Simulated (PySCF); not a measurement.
Cost against size for one kind of job: GIAO PBE0/pcSseg-1 NMR shielding, non-relativistic, gas phase (PySCF 2.14.0, density-fitted response routines); work: shieldings, charges and field gradients. Hardware: one thread of an Arm Neoverse V1 (shared host). Times come from a shared host and carry two figures at best. Peak memory is the resident size of the whole Python process, interpreter and libraries included.

| species (SMILES) | atoms | electrons | basis functions | SCF cycles | wall time | peak memory |
| --- | --- | --- | --- | --- | --- | --- |
| CCBN[SiH2]N | 17 | 56 | 164 | 12 | 21 s | 0.75 GiB |
| CC[C@@H](C)[AlH2-][AsH3+] | 20 | 84 | 203 | 11 | ? | ? |
| CC[As+](C)(C)[AlH3-] | 20 | 84 | 203 | 11 | 42 s | 0.86 GiB |
| [CH3][AlH2-][AsH2+]C(C)C | 20 | 84 | 203 | 12 | ? | ? |
| CCC[As@H+](C)[AlH3-] | 20 | 84 | 203 | 11 | 41 s | 0.86 GiB |
| CC[AsH+]([AlH3-])CC | 20 | 84 | 203 | 11 | 42 s | 0.86 GiB |
| CCCC[AsH2+][AlH3-] | 20 | 84 | 203 | 11 | 42 s | 0.86 GiB |
| C[CH2][Al@@H-]([CH3])[AsH2+]C | 20 | 84 | 203 | 11 | 41 s | 0.86 GiB |
| CC(C)NB(N)[SiH2]N[SiH3] | 25 | 88 | 247 | 14 | 69 s | 1.1 GiB |

Task: Estimate the withheld figures.

Result: `CC[C@@H](C)[AlH2-][AsH3+]`: 41 s, 0.86 GiB; `[CH3][AlH2-][AsH2+]C(C)C`: 42 s, 0.86 GiB.

Task: Which species took longest, and how many times the shortest run?

Result: `CC(C)NB(N)[SiH2]N[SiH3]`, at 69 s: about 3.3 times the shortest (21 s).
